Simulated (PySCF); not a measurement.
**Deuteron quadrupole couplings in `CC#CP(CC)CP`**

Compound: C₆H₁₂P₂.
Cartesian coordinates in Å at the GFN2-xTB level; atoms count from 1:
```
atom  x, y, z in Å
C1     3.2514   -0.6896    0.4408
C2     1.8802   -0.2330    0.4310
C3     0.7293    0.1201    0.3682
P4    -0.9213    0.7416    0.4219
C5    -1.7986   -0.8495   -0.0136
C6    -1.7537   -1.8337    1.1466
C7    -0.9407    1.4860   -1.2953
P8     0.0105    3.0775   -1.4092
H9     3.6834   -0.5530    1.4323
H10    3.8358   -0.1193   -0.2815
H11    3.2975   -1.7463    0.1764
H12   -1.3350   -1.2867   -0.9030
H13   -2.8357   -0.5974   -0.2553
H14   -2.2548   -2.7626    0.8805
H15   -2.2435   -1.4165    2.0241
H16   -0.7215   -2.0596    1.4086
H17   -0.5354    0.7839   -2.0320
H18   -1.9786    1.7040   -1.5709
H19   -0.5127    3.6309   -0.2410
H20    1.1383    2.6139   -0.7316
```

Level: PBE0/pcSseg-1 (PySCF, non-relativistic); Q(2H) = 0.00286 b; rigid geometry, the same for H and D, with no vibrational averaging.

Problem. Rank these positions by the coupling χzz of a deuteron there, largest first.
A. H19 (P–H hydrogen)
B. H16 (methyl hydrogen)
C. H12 (methylene hydrogen)

Solution. B (208 kHz), C (203 kHz), A (134 kHz).

Problem. Tabulate Vzz, the asymmetry η and χzz = 234.96 MHz × Q × Vzz for every hydrogen position.

Solution. 
```
atom  bonded to  bond length (Å)  Vzz (au)     η  χzz (kHz)
  H9         C1            1.090    0.3074  0.02        207
 H10         C1            1.090    0.3074  0.02        207
 H11         C1            1.090    0.3075  0.02        207
 H12         C5            1.094    0.3015  0.02        203
 H13         C5            1.094    0.3028  0.02        203
 H14         C6            1.088    0.3151  0.02        212
 H15         C6            1.088    0.3128  0.03        210
 H16         C6            1.089    0.3095  0.02        208
 H17         C7            1.095    0.3019  0.02        203
 H18         C7            1.096    0.3026  0.02        203
 H19         P8            1.395    0.1992  0.09        134
 H20         P8            1.395    0.1965  0.07        132
```

Problem. Average by the element that carries the hydrogen.

Solution. on C: 206 kHz over 10 positions, mean bond length 1.092 Å; on P: 133 kHz over 2 positions, mean bond length 1.395 Å.

Problem. Give the 2H NMR doublet splittings at H18 for a magnetic field along the z, y and x axes of the gradient: 3χ/2, 3χ(1 + η)/4, 3χ(1 − η)/4.

Solution. With |χ| = 203.3 kHz and η = 0.021: 305, 156 and 149 kHz, to first order and without motion.

The structure is a single GFN2-xTB conformer in the gas phase; no vibrational or solvent corrections. GFN2-xTB bond lengths can be off by several hundredths of an ångström, more for odd bonds, and the gradients follow them. A larger basis could move these couplings by a tenth or more.

The run behind these numbers computed NMR shieldings as well. Time: 38 s wall; peak memory 1.1 GiB. Hardware: Arm Neoverse V1, one thread, no GPU (shared host).
